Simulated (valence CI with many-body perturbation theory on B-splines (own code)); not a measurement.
Md28+: E2, M1 decay

Method: relativistic CI+MBPT: five valence electrons over a frozen Dirac-Fock core [Xe] 4f14, a basis of 7 s, 7 p, 8 d, 6 f, 4 g, 1 h functions for each j, with the one-electron correlation potential Σ1 (screened to all orders), the two-electron term Σ2, the three-electron term Σ3, Breit, model QED; selected single and double excitations, second order for the rest (own B-spline code, finite nucleus).

No measured spectrum was set against this ion. As an estimate, large intervals hold to a few tenths of a per cent, small ones and those within an open d or f shell to about a per cent. Only levels of the ground parity were solved; by the run's estimate the other parity begins above the list, which can be wrong where configurations are misplaced.

Lines 1 to 50 of 120 in falling wavelength, among levels below 84.630 eV, chosen from the decays that carry over 1 % of a level's rate. Wavelengths and rates use the calculated energies. Electric multipoles are in the length gauge, E1 and E2 with the static RPA response of the core. S is in atomic units (e²a₀⁴ for E2 and M2, e²a₀⁶ for E3), for M1 in squared Bohr magnetons. Weak lines are less certain than strong ones. Lines between different terms over intervals too small for the method are left out, as are lines whose strength nearly cancels. The highest levels of a list are the least certain.

Levels are named by their leading jj configuration (3d3/2^4 stands for four electrons in 3d with j = 3/2), which in mixed levels can hold well under half, so a name can repeat and another be missing. Letters in brackets count levels of one name in rising energy.

| λ vac (nm) | Upper | Lower | Type | A (s⁻¹) | S (a.u.) |
| --- | --- | --- | --- | --- | --- |
| 1606 | (5d3/2^3 5d5/2^2) J=11/2 | (5d3/2^3 5d5/2^2) J=7/2 [a] | E2 | 4.31e-07 | 4.93e-03 |
| 1140 | (5d3/2^3 5d5/2^2) J=9/2 | (5d3/2^3 5d5/2^2) J=11/2 | M1 | 5.26e+00 | 2.89e+00 |
| 666.8 | (5d3/2^3 5d5/2^2) J=9/2 | (5d3/2^3 5d5/2^2) J=7/2 [a] | M1 | 3.12e+01 | 3.43e+00 |
| 535.5 | (5d3/2^3 5d5/2^2) J=5/2 [b] | (5d3/2^3 5d5/2^2) J=3/2 [a] | M1 | 4.62e+01 | 1.58e+00 |
| 392.2 | (5d3/2^3 5d5/2^2) J=1/2 | (5d3/2^3 5d5/2^2) J=3/2 [a] | M1 | 3.43e+02 | 1.54e+00 |
| 323.0 | (5d3/2^3 5d5/2^2) J=7/2 [b] | (5d3/2^3 5d5/2^2) J=7/2 [a] | M1 | 5.36e+01 | 5.35e-01 |
| 258.0 | (5d3/2^2 5d5/2^3) J=9/2 [c] | (5d3/2^2 5d5/2^3) J=9/2 [b] | M1 | 3.46e+02 | 2.20e+00 |
| 225.0 | (5d3/2^3 5d5/2^2) J=3/2 [b] | (5d3/2^3 5d5/2^2) J=5/2 [b] | M1 | 1.50e+02 | 2.53e-01 |
| 213.7 | (5d3/2^3 5d5/2^2) J=5/2 [b] | (5d3/2^3 5d5/2^2) J=5/2 [a] | M1 | 7.26e+02 | 1.58e+00 |
| 166.1 | (5d3/2^2 5d5/2^3) J=3/2 [c] | (5d3/2^2 5d5/2^3) J=5/2 [c] | M1 | 7.66e+02 | 5.20e-01 |
| 158.4 | (5d3/2^3 5d5/2^2) J=3/2 [b] | (5d3/2^3 5d5/2^2) J=3/2 [a] | M1 | 4.52e+02 | 2.67e-01 |
| 111.8 | (5d3/2^2 5d5/2^3) J=5/2 [d] | (5d3/2^2 5d5/2^3) J=5/2 [b] | M1 | 1.43e+03 | 4.44e-01 |
| 109.6 | (5d3/2^3 5d5/2^2) J=3/2 [b] | (5d3/2^3 5d5/2^2) J=5/2 [a] | M1 | 3.57e+02 | 6.97e-02 |
| 105.8 | (5d3/2^2 5d5/2^3) J=1/2 [a] | (5d3/2^3 5d5/2^2) J=3/2 [b] | M1 | 5.69e+03 | 5.00e-01 |
| 99.98 | (5d3/2^2 5d5/2^3) J=3/2 [a] | (5d3/2^3 5d5/2^2) J=3/2 [b] | M1 | 2.88e+03 | 4.26e-01 |
| 98.41 | (5d3/2^2 5d5/2^3) J=5/2 [b] | (5d3/2^3 5d5/2^2) J=3/2 [b] | M1 | 3.49e+03 | 7.39e-01 |
| 91.12 | (5d3/2^2 5d5/2^3) J=5/2 [d] | (5d3/2^2 5d5/2^3) J=7/2 [a] | M1 | 1.73e+03 | 2.91e-01 |
| 82.39 | (5d3/2^2 5d5/2^3) J=5/2 [c] | (5d3/2^3 5d5/2^2) J=3/2 [b] | M1 | 1.91e+04 | 2.38e+00 |
| 81.03 | (5d3/2^2 5d5/2^3) J=9/2 [a] | (5d3/2^3 5d5/2^2) J=7/2 [b] | M1 | 7.81e+03 | 1.54e+00 |
| 79.51 | (5d3/2^2 5d5/2^3) J=7/2 [a] | (5d3/2^3 5d5/2^2) J=5/2 [b] | M1 | 1.37e+04 | 2.04e+00 |
| 79.39 | (5d3/2^2 5d5/2^3) J=5/2 [a] | (5d3/2^3 5d5/2^2) J=3/2 [a] | M1 | 3.24e+03 | 3.61e-01 |
| 77.52 | (5d3/2^2 5d5/2^3) J=5/2 [a] | (5d3/2^3 5d5/2^2) J=7/2 [a] | M1 | 9.86e+03 | 1.02e+00 |
| 77.14 | (5d3/2 5d5/2^4) J=3/2 [a] | (5d3/2^2 5d5/2^3) J=1/2 [b] | M1 | 2.88e+03 | 1.96e-01 |
| 76.49 | (5d3/2^3 5d5/2^2) J=5/2 [a] | (5d3/2^4 5d5/2) J=5/2 | M1 | 7.34e+04 | 7.30e+00 |
| 75.70 | (5d3/2^2 5d5/2^3) J=1/2 [a] | (5d3/2^3 5d5/2^2) J=1/2 | M1 | 3.03e+04 | 9.75e-01 |
| 75.48 | (5d3/2^2 5d5/2^3) J=7/2 [a] | (5d3/2^3 5d5/2^2) J=9/2 | M1 | 1.94e+04 | 2.47e+00 |
| 74.34 | (5d3/2^2 5d5/2^3) J=1/2 [b] | (5d3/2^3 5d5/2^2) J=3/2 [b] | M1 | 2.15e+03 | 6.54e-02 |
| 73.17 | (5d3/2^2 5d5/2^3) J=11/2 | (5d3/2^3 5d5/2^2) J=9/2 | M1 | 8.59e+03 | 1.50e+00 |
| 73.09 | (5d3/2^2 5d5/2^3) J=5/2 [b] | (5d3/2^3 5d5/2^2) J=7/2 [b] | M1 | 9.21e+03 | 8.00e-01 |
| 72.65 | (5d3/2^2 5d5/2^3) J=3/2 [a] | (5d3/2^3 5d5/2^2) J=1/2 | M1 | 7.00e+03 | 3.98e-01 |
| 72.51 | (5d3/2 5d5/2^4) J=7/2 [a] | (5d3/2^2 5d5/2^3) J=5/2 [c] | M1 | 1.42e+04 | 1.61e+00 |
| 71.75 | (5d3/2^2 5d5/2^3) J=9/2 [a] | (5d3/2^3 5d5/2^2) J=9/2 | M1 | 6.87e+02 | 9.41e-02 |
| 71.47 | (5d3/2 5d5/2^4) J=5/2 [a] | (5d3/2^2 5d5/2^3) J=3/2 [a] | M1 | 1.70e+04 | 1.38e+00 |
| 71.20 | (5d3/2 5d5/2^4) J=9/2 | (5d3/2^2 5d5/2^3) J=7/2 [c] | M1 | 1.16e+04 | 1.55e+00 |
| 70.04 | (5d3/2 5d5/2^4) J=3/2 [a] | (5d3/2^2 5d5/2^3) J=5/2 [c] | M1 | 1.53e+04 | 7.78e-01 |
| 69.60 | (5d3/2 5d5/2^4) J=7/2 [a] | (5d3/2^2 5d5/2^3) J=9/2 [b] | M1 | 1.29e+04 | 1.29e+00 |
| 69.22 | (5d3/2^2 5d5/2^3) J=3/2 [a] | (5d3/2^3 5d5/2^2) J=5/2 [b] | M1 | 2.61e+04 | 1.28e+00 |
| 68.76 | (5d3/2^2 5d5/2^3) J=11/2 | (5d3/2^3 5d5/2^2) J=11/2 | M1 | 5.00e+04 | 7.22e+00 |
| 68.46 | (5d3/2^2 5d5/2^3) J=5/2 [b] | (5d3/2^3 5d5/2^2) J=5/2 [b] | M1 | 3.04e+04 | 2.17e+00 |
| 67.80 | (5d3/2^2 5d5/2^3) J=7/2 [a] | (5d3/2^3 5d5/2^2) J=7/2 [a] | M1 | 3.15e+04 | 2.91e+00 |
| 67.50 | (5d3/2^2 5d5/2^3) J=9/2 [a] | (5d3/2^3 5d5/2^2) J=11/2 | M1 | 1.94e+04 | 2.21e+00 |
| 66.98 | (5d3/2 5d5/2^4) J=5/2 [b] | (5d3/2^2 5d5/2^3) J=7/2 [c] | M1 | 7.98e+03 | 5.33e-01 |
| 66.55 | (5d3/2 5d5/2^4) J=11/2 | (5d3/2^2 5d5/2^3) J=9/2 [b] | M1 | 1.17e+04 | 1.54e+00 |
| 66.31 | (5d3/2^2 5d5/2^3) J=9/2 [b] | (5d3/2^3 5d5/2^2) J=7/2 [b] | M1 | 8.85e+03 | 9.57e-01 |
| 64.90 | (5d3/2^2 5d5/2^3) J=5/2 [a] | (5d3/2^3 5d5/2^2) J=5/2 [a] | M1 | 1.41e+05 | 8.59e+00 |
| 64.83 | (5d3/2^2 5d5/2^3) J=7/2 [b] | (5d3/2^3 5d5/2^2) J=7/2 [b] | M1 | 1.01e+04 | 8.19e-01 |
| 64.78 | (5d3/2^2 5d5/2^3) J=9/2 [a] | (5d3/2^3 5d5/2^2) J=7/2 [a] | M1 | 3.02e+04 | 3.05e+00 |
| 64.18 | (5d3/2^3 5d5/2^2) J=7/2 [a] | (5d3/2^4 5d5/2) J=5/2 | M1 | 3.59e+04 | 2.82e+00 |
| 63.87 | (5d3/2^2 5d5/2^3) J=5/2 [c] | (5d3/2^3 5d5/2^2) J=7/2 [b] | M1 | 2.94e+04 | 1.71e+00 |
| 63.45 | (5d3/2^2 5d5/2^3) J=1/2 [a] | (5d3/2^3 5d5/2^2) J=3/2 [a] | M1 | 7.21e+04 | 1.37e+00 |

Cost: the run behind this took 5.6 min of wall time on one thread of Arm Neoverse V1. The host was shared, so the time is rough.
